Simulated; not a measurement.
Results of a calculation; reference values are marked as such.
Bk2+, configuration [Rn] 5f9 (the NIST ground configuration).

Level of theory: Dirac Kohn-Sham, PBE, spin-unpolarised, spherical densities, finite nucleus; open shells are shared between the two j in proportion to 2j + 1; Fermi nuclear charge, rms radius 5.82 fm (a radial shooting solver on a logarithmic mesh with Libxc functionals).

Energy parts (eV):
part                       energy
total                  -876162.96
kinetic                1104724.15
electron-nucleus      -2289630.76
Hartree                 323122.81
exchange-correlation    -14379.16

Orbitals (lengths in bohr, moments of r in powers of bohr):
orbital,occ.,eigenvalue (eV),<r>,<1/r>
1s1/2,2,-131712.8,0.01261,135.0
2s1/2,2,-25117.96,0.05203,34.58
2p1/2,2,-24298.37,0.04177,34.60
2p3/2,4,-19302.27,0.05270,24.24
3s1/2,2,-6456.645,0.1358,12.50
3p1/2,2,-6075.216,0.1271,12.43
3p3/2,4,-4908.122,0.1467,9.677
3d3/2,4,-4302.977,0.1260,9.582
3d5/2,6,-4073.620,0.1317,9.059
4s1/2,2,-1704.355,0.2937,5.367
4p1/2,2,-1528.097,0.2909,5.261
4p3/2,4,-1215.762,0.3287,4.319
4d3/2,4,-935.4978,0.3234,4.144
4d5/2,6,-879.1538,0.3344,3.960
4f5/2,6,-510.0177,0.3190,3.713
4f7/2,8,-494.6885,0.3243,3.644
5s1/2,2,-396.6356,0.6021,2.419
5p1/2,2,-325.2035,0.6220,2.309
5p3/2,4,-246.7026,0.7023,1.951
5d3/2,4,-141.7664,0.7743,1.731
5d5/2,6,-130.0842,0.8023,1.658
5f5/2,3.85714,-18.2727,1.205,1.118
5f7/2,5.14286,-16.8036,1.249,1.082
6s1/2,2,-68.0601,1.333,1.007
6p1/2,2,-47.1521,1.488,0.8907
6p3/2,4,-34.9726,1.748,0.7367
6d3/2,0,-13.5944,2.636,0.4796
6d5/2,0,-12.8613,2.767,0.4546
7s1/2,0,-15.1587,3.354,0.3748

The highest occupied level is 5f7/2 at -16.804 eV. Summed over all electrons, <r^2> = 54.91 bohr^2, which gives a Langevin (diamagnetic) susceptibility term of -43.5 x 10^-6 cm^3/mol. The electron density at the nucleus is 9.453e+06 e/bohr^3.

Cost: the run behind this took 0.17 s on one thread (processor not recorded).
